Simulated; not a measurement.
Computed with an electronic-structure code on PBE0-D4/def2-TZVP structures; ΔE is electronic, products minus reactants. CCSD(T)/CBS is the MP2 limit (def2-TZVPP, def2-QZVPP) plus CCSD(T) − MP2 in def2-TZVPP, frozen cores. Each species was taken in one conformer, which may not be the lowest.

Consider the ligand exchange at the Si–C bond: `CC(O)(F)[SiH2]F` + `CBO` → `CBO[SiH2]F` + `CC(O)F`.

`CC(O)(F)[SiH2]F`:

```xyz
12

C     1.284   -0.277    0.454
C     0.120   -0.069   -0.482
O     0.276    1.029   -1.299
F     0.028   -1.226   -1.287
Si   -1.593    0.059    0.349
F    -1.549    1.246    1.422
H     2.207   -0.383   -0.127
H     1.152   -1.182    1.047
H     1.382    0.578    1.125
H     1.188    1.068   -1.614
H    -1.868   -1.203    1.076
H    -2.627    0.359   -0.664
```

`CBO`:

Z-matrix (Å, degrees):
```
C
B 1 1.559
H 1 1.096 2 110.2
H 1 1.092 2 113.4 3 122.1
H 1 1.096 2 110.2 3 -115.8
O 2 1.357 1 119.4 3 -122.1
H 2 1.207 1 121.8 3 57.8
H 6 0.960 2 113.1 1 180.0
```

`CBO[SiH2]F`:

```xyz
11

C     1.203   -1.605    0.436
B     0.613   -0.169    0.321
O    -0.613    0.033   -0.239
Si   -1.459    1.401   -0.543
F    -1.318    1.742   -2.091
H     2.164   -1.652   -0.091
H     0.547   -2.384    0.045
H     1.441   -1.830    1.482
H     1.217    0.795    0.723
H    -0.912    2.540    0.225
H    -2.883    1.129   -0.268
```

`CC(O)F`:

Z-matrix (Å, degrees):
```
C
C 1 1.500
H 1 1.091 2 109.3
H 1 1.091 2 110.0 3 119.6
H 1 1.090 2 110.0 3 -120.1
O 2 1.377 1 109.2 3 -56.3
F 2 1.391 1 109.1 3 63.2
H 2 1.098 1 112.4 3 179.2
H 6 0.962 2 108.9 1 -174.9
```

```csv
species,HF/def2-QZVPP energy (Eh)
`CC(O)(F)[SiH2]F`,-642.15671
`CBO`,-140.44809
`CBO[SiH2]F`,-529.59275
`CC(O)F`,-253.07520
```

Problem. Work out ΔE.

Solution. ΔE = (-529.59275) + (-253.07520) − (-642.15671) − (-140.44809) = -0.06315 Eh = -1.72 eV. CCSD(T)/CBS gives -1.40 eV.

Largest T1 diagnostic among the species: 0.012.

From PBE to PBE0 (25 % exact exchange), in def2-TZVPP and without D4, ΔE moves by −0.11 eV. In def2-TZVPP, CCSD(T) changes the Hartree–Fock value by +0.29 eV (the triples alone add +0.05 eV) and MP2 changes it by +0.26 eV. The D4 term adds +0.05 eV with B3LYP and +0.03 eV with PBE0; it sums over pairs of atoms, weighted by their polarisabilities, and B3LYP, whose exchange is more repulsive, gets the larger term.

B3LYP here is the variant with VWN-RPA as its local correlation; programs differ in this.

Wall times of runs on species here (8 to 12 atoms): PBE0-D4/def2-TZVPP single point (4 runs), 1.2 to 10 s each on 2 to 4 threads; MP2/def2-QZVPP single point (4 runs), 9 to 53 s each on 2 to 4 threads; PBE0-D4/def2-TZVP relaxation (4 runs), 9.5 to 64 s each on 2 to 4 threads; PBE0-D4/def2-TZVP vibrational analysis (2 runs), 39 s to 3.9 min each on 2 threads; CCSD(T)/def2-TZVPP single point (4 runs), 17 s to 6.9 min each on 2 to 4 threads. They ran on various Arm Neoverse and Intel Xeon processors (where recorded). Some hosts were shared, and the program was a development build.
